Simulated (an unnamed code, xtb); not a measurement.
PBE against PBE0 for C2H6Si (SMILES C=C[SiH3]), multiplicity 1. Each level is taken at its own relaxed geometries (xtb for GFN2-xTB; the unnamed code for the rest; where no basis is named, def2-TZVP; correlated levels with the program's default frozen cores; DFT functionals carry a dispersion term only where D3 is named).

The structure compared is the lowest at PBE0 among those that both levels reach and that pass the checks made (modes over 15 cm⁻¹, clear bonding, no singlet with degenerate open orbitals and, where defined, T1 under 0.022 for singlets or 0.03 for open shells and <S²> within 0.1 of the pure value). Its geometry at PBE:

```xyz
9

C      1.5026    -0.1625    -0.3853
C      0.5256     0.0894     0.4970
Si    -1.2923     0.0773     0.0622
H      1.2876    -0.3947    -1.4324
H      2.5598    -0.1486    -0.1041
H      0.8109     0.3153     1.5318
H     -2.0301    -0.9327     0.8859
H     -1.4508    -0.2568    -1.3873
H     -1.9133     1.4132     0.3322
```
Charge 0, spin multiplicity 1.

```json
[
 {"quantity": "C=[SiH]C (Cs) above C=C[SiH3] (Cs) (kcal/mol)", "GFN2-xTB": "17.9", "PBE": "4.7", "PBE0": "(withheld)", "MP2": "-"},
 {"quantity": "mean C–C bond (Å)", "GFN2-xTB": "1.324", "PBE": "1.340", "PBE0": "(withheld)", "MP2": "1.340"},
 {"quantity": "mean C–H bond (Å)", "GFN2-xTB": "1.081", "PBE": "1.095", "PBE0": "(withheld)", "MP2": "1.086"},
 {"quantity": "mean C–Si bond (Å)", "GFN2-xTB": "1.881", "PBE": "1.869", "PBE0": "(withheld)", "MP2": "1.864"},
 {"quantity": "mean Si–H bond (Å)", "GFN2-xTB": "1.465", "PBE": "1.497", "PBE0": "(withheld)", "MP2": "1.480"},
 {"quantity": "highest mode (cm⁻¹)", "GFN2-xTB": "3096", "PBE": "3126", "PBE0": "(withheld)", "MP2": "3245"},
 {"quantity": "harmonic zero-point energy (kcal/mol)", "GFN2-xTB": "40.41", "PBE": "40.61", "PBE0": "(withheld)", "MP2": "42.51"}
]
```

Estimate the withheld PBE0 values from the levels shown.


- C=[SiH]C (Cs) above C=C[SiH3] (Cs) (kcal/mol), PBE0: 6.1
- mean C–C bond (Å), PBE0: 1.330
- mean C–H bond (Å), PBE0: 1.088
- mean C–Si bond (Å), PBE0: 1.860
- mean Si–H bond (Å), PBE0: 1.488
- highest mode (cm⁻¹), PBE0: 3213
- harmonic zero-point energy (kcal/mol), PBE0: 41.92

PBE − PBE0: C=[SiH]C (Cs) above C=C[SiH3] (Cs) (kcal/mol) -1.4; mean C–C bond (Å) +0.010; mean C–H bond (Å) +0.007; mean C–Si bond (Å) +0.009; mean Si–H bond (Å) +0.009; highest mode (cm⁻¹) -87; harmonic zero-point energy (kcal/mol) -1.31.

A dash: that level gave no like point that passes the checks.

Energy differences are electronic, without zero-point terms. The ab initio and DFT runs are restricted. MP2 started from a stationary point reached with PBE/def2-TZVP. Only some starts were tried; other isomers or loose complexes may lie lower. Modes are matched by rank, not by symmetry. 

PBE0 is itself an approximate functional, so these are differences between two approximations. Differences are taken before rounding.
Bonds are judged by distance (1.2 times the sum of covalent radii, 1.32 for bridging hydrogen, 1.5 where pieces are held stiffly; atoms across a flat four-ring of two O, N, S or halogen bridges, and doubly bridged s-block atoms, are not joined).
